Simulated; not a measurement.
Reactions of `C[CH](Cl)[SnH3]`.

Program: an electronic-structure code. Geometries: PBE0-D4/def2-TZVP. ΔE: electronic, gas phase. CCSD(T)/CBS adds triple-zeta CCSD(T) − MP2 to the extrapolated MP2 energy (def2 sets, frozen cores). This one scheme is used for every species. DFT in def2-TZVPP. def2 core potentials past Kr. For Se, Sn outer-core shells are correlated without core-valence functions, which leaves a few kJ/mol of doubt a bond. Scalar relativity is left out up to krypton. Each species was taken in one conformer, which may not be the lowest.

| reaction | ωB97M-V (kcal/mol) |
| --- | --- |
| `C[CH](Cl)[SnH3]` + `O=CO` → `O=C[O][SnH3]` + `CCCl` | -18.3 |
| `C[CH](Cl)[SnH3]` + H₂O → `CC(O)Cl` + `[SnH4]` | 5.6 |
| `C[CH](Cl)[SnH3]` + `C[SeH]` → `C[Se][SnH3]` + `CCCl` | -24.7 |
| `C[CH](Cl)[SnH3]` + `C#CN` → `C#C[NH][SnH3]` + `CCCl` | -8.4 |
| `C[CH](Cl)[SnH3]` + `N=C=O` → `O=C=[N][SnH3]` + `CCCl` | -18.4 |
| `C[CH](Cl)[SnH3]` + `PS` → `CSP` + `Cl[CH2][SnH3]` | 3.3 |
| `C[CH](Cl)[SnH3]` + CH₃OH → `COC(C)Cl` + `[SnH4]` | 0.9 |
| `C[CH](Cl)[SnH3]` + `OCF` → `FC[O][SnH3]` + `CCCl` | -13.0 |
| `C[CH](Cl)[SnH3]` + `C#N` → `N#[C][SnH3]` + `CCCl` | -14.7 |
| `C[CH](Cl)[SnH3]` + `[OH][AlH][SH]` → `C[O][AlH][SH]` + `Cl[CH2][SnH3]` | 14.7 |

(1) Give the CCSD(T)/CBS values in the same order. (An estimate is asked.)

Largest T1 diagnostic: 0.018, for `N=C=O`.

Results:

(1) The calculation gave: -18.2, 10.2, -25.0, -8.2, -18.1, 3.7, 4.4, -12.4, -13.3, 16.2 kcal/mol.

Wall-clock times of runs on species here (3 to 12 atoms): PBE0-D4/def2-TZVPP single point (24 runs), 0.2 to 5.5 s each; wB97M-V/def2-TZVPP single point (24 runs), 0.55 to 21 s each; PBE0-D4/def2-TZVP relaxation (24 runs), 0.8 to 49 s each; PBE0-D4/def2-TZVP vibrational analysis (23 runs), 0.8 s to 3.3 min each. They ran on 2 to 4 threads of various AMD EPYC, Arm Neoverse and Intel Xeon processors (where recorded). Some hosts were shared, and the program was a development build.
